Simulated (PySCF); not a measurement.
**Sb(SiH3)3, H9SbSi3: shieldings with and without spin–orbit coupling**

Bonds: Sb1-Si2 2.578 Å, Sb1-Si6 2.578 Å, Sb1-Si10 2.578 Å. Si2 carries H3, H4, H5; Si6 carries H7, H8, H9; Si10 carries H11, H12, H13.

Calculated values (PySCF 2.14.0): GIAO shieldings, PBE0/pcSseg-1 (x2c-TZVPall-2c with s functions decontracted on Sb, pcSseg-1 with s functions decontracted on Si), gas phase, Gaussian nuclear model, PBE0-D3(BJ)/def2-SVP geometry.

Equivalent atoms are averaged.

Isotropic shieldings, spin-free X2C:
```
                        atoms  σ (ppm)
                          Sb1     3776
                 Si2/Si6/Si10    429.6
H3/H4/H5/H7/H8/H9/H11/H12/H13    27.19
```

(1) Give the shieldings of the two-component calculation and the changes.

(2) How much does spin–orbit coupling lower the total energy, and what happens to the HOMO–LUMO gap?

## Answers

(1) 
| atoms | place against the nearest atom past Zn | spin change | σ, full (ppm) |
| --- | --- | --- | --- |
| Sb1 | itself | +938 | 4714 |
| Si2/Si6/Si10 | bonded | +36.1 | 465.7 |
| H3/H4/H5/H7/H8/H9/H11/H12/H13 | 2 bonds away | +0.01 | 27.20 |

Spin change: spin–orbit X2C less spin-free X2C; at a heavy nucleus it also holds the spin-dependent field terms, which shield all compounds of the element alike (a few ppm at F already). At H3/H4/H5/H7/H8/H9/H11/H12/H13 (2 bonds away): shielded by 0.01 ppm, so its chemical shift falls against a spin-free estimate.

(2) With screened-nuclear spin–orbit coupling the energy falls by 25.7 eV, nearly all of it in the cores of the heavy atoms; the gap goes from 6.64 to 6.52 eV.

Timing: of two timed runs behind this (inputs of 13 atoms), the shorter took 64 s of wall time and the longer 3.8 min, on one thread of Arm Neoverse V1. The hosts were shared with other jobs.
